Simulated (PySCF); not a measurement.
Spectrum to structure. Level of theory: PySCF, TDDFT PBE0/def2-SVPD, vertical, gas phase, core orbitals frozen in the response. Geometries: GFN2-xTB, one conformer each.

```csv
state,λ (nm),f
S1,385.8,0.0018
S2,255.7,0.383
S3,226.3,0.0000
S4,202.3,0.0003
S5,195.7,0.577
S6,195.2,0.0039
```

Orbital energies (eV): HOMO-3 -10.17, HOMO-2 -9.52, HOMO-1 -7.82, HOMO -6.93, LUMO -2.71, LUMO+1 0.11, LUMO+2 0.60.

Question: Which structure fits? All have the formula C8H7N.
A. `C=C1C=C(C)C(C#N)=C1`
B. `C#Cc1ncccc1C`
C. `C#Cc1ccccc1N`
D. `N#CCc1ccccc1`
E. `CC#Cc1ccccn1`

Answer: A. Its S1, at 3.21 eV, is the lowest among the candidates; the nearest of the others has S1 at 4.33 eV. S1 is HOMO→LUMO (99%). Löwdin shares by element: HOMO carbon 77% or more (atoms not listed hold the other 23%); LUMO carbon 66% or more (atoms not listed hold the other 34%). At the same level the other candidates give, for their lowest levels:
- `C#Cc1ccccc1N`: 286 nm (f 0.108); 237 nm (f 0.071); 219 nm (f 0.034); 217 nm (f 0.000); 213 nm (f 0.004); T1 3.35 eV; HOMO -6.01, LUMO -0.82 eV
- `N#CCc1ccccc1`: 227 nm (f 0.000); 203 nm (f 0.019); 181 nm (f 0.280); 180 nm (f 0.412); 174 nm (f 0.281); T1 4.12 eV; HOMO -7.64, LUMO -0.72 eV
- `C#Cc1ncccc1C`: 273 nm (f 0.002); 249 nm (f 0.199); 239 nm (f 0.001); 234 nm (f 0.000); 226 nm (f 0.121); T1 3.52 eV; HOMO -7.07, LUMO -1.36 eV
- `CC#Cc1ccccn1`: 266 nm (f 0.002); 250 nm (f 0.250); 247 nm (f 0.000); 244 nm (f 0.001); 234 nm (f 0.222); T1 3.53 eV; HOMO -6.83, LUMO -1.15 eV
Triplets come from the Tamm–Dancoff approximation.

Run times: 5 timed runs behind this (TDDFT PBE0/def2-SVPD; inputs of 16 atoms) took 35 to 88 s of wall time each (median 49 s), on one thread of Arm Neoverse N1 or Arm Neoverse V2 (where recorded). Some hosts were shared with other jobs, which can slow a run.
